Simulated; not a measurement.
All-electron atom: La32+ in [Ar] 3d7 (the NIST ground configuration). Method: non-relativistic Kohn-Sham, LDA (Slater exchange, Perdew-Zunger correlation), spin-polarised, spherical densities, point nucleus; open shells are filled with parallel spins first (spin-orbit coupling, left out, can overturn this in heavy ions); relativity is left out, which matters for an element this heavy; computed with a radial shooting solver on a logarithmic mesh with Libxc functionals.

Normalised radial functions P(r) = r R(r), r in bohr:

r         2p down    3p up
0.002131   0.0186   0.0093
0.002666   0.0287   0.0143
0.003336   0.0441   0.0219
0.00414    0.0664   0.0330
0.005179   0.1010   0.0501
0.006428   0.1501   0.0745
0.008042   0.2245   0.1113
0.009981   0.3274   0.1622
0.01249    0.4777   0.2361
0.01562    0.6848   0.3374
0.01939    0.9498   0.4655
0.02426    1.2990   0.6311
0.0301     1.7030   0.8161
0.03766    2.1675   1.0138
0.04712    2.6246   1.1765
0.05848    2.9785   1.2396
0.07316    3.1538   1.1281
0.0908     3.0539   0.7813
0.1136     2.6432   0.1511
0.1421     1.9916  -0.6754
0.1764     1.2909  -1.4673
0.2207     0.6715  -2.0157
0.2739     0.2811  -2.0880
0.3426     0.0838  -1.6926
0.4252     0.0181  -1.0770
0.532      0.0023  -0.5005
0.6656     0.0002  -0.1618
0.826      0.0000  -0.0358

2p down: eigenvalue -6710.8 eV, 0 radial nodes, <r> = 0.0966 bohr, 90 % of the charge inside 0.156 bohr. 3p up: eigenvalue -2264.7 eV, 1 radial node at r = 0.119 bohr, <r> = 0.276 bohr, 90 % of the charge inside 0.410 bohr.

The calculation behind this needed 0.13 s of wall time on one thread (processor not recorded).
